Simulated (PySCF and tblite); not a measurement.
The numbers below are computed, except where a source is named.
C10H8SSe, numbered as in [SH:1][c:2]1[cH:3][c:4]([SeH:5])[c:6]2[cH:7][cH:8][cH:9][cH:10][cH:11][c:12]1-2.

Free energies: PBE0-D3(BJ)/6-31G* on GFN2-xTB structures plus GFN2-xTB thermal terms, symmetry and mirror images included. Conformers within 2.5 kcal/mol (GFN2-xTB free energy) were kept, 4 at most. Programs: PySCF with density fitting and tblite.

Rotational constants are equilibrium values for the commonest isotopes; dipoles come from the energy level named.

Torsions listed: H1–S1–C2–C3, C3–C4–Se5–H5. Of a mirror pair one member is shown.

```tsv
conformer	shape	symmetry
1	0°, 148°	C1 (pair)
2	0°, 0°	Cs
```

**Question.** Give the rotational constants and dipole components, as needed to look for these species in a jet-cooled rotational spectrum.

**Answer.** 
```tsv
conformer	A (MHz)	B (MHz)	C (MHz)	abs μa (D)	abs μb (D)	abs μc (D)	κ	Ic−Ia−Ib (u Å²)
1	756	440	279	0.64	1.55	0.37	-0.32	-1.4
2	756	445	280	0.17	0.33	0.00	-0.31	0.0
```

**Question.** Which type of transition is strongest for conformer 1?

**Answer.** b-type, since that component is clearly the largest; the top is asymmetric (κ = -0.32).

The minima are those of GFN2-xTB; planar forms about aryl–S or allylic bonds may be saddles in DFT.

Cost: the run behind this (20 atoms in its input) needed 2.5 min on one thread of Intel Xeon at 2.8 GHz. The host was shared with other jobs.
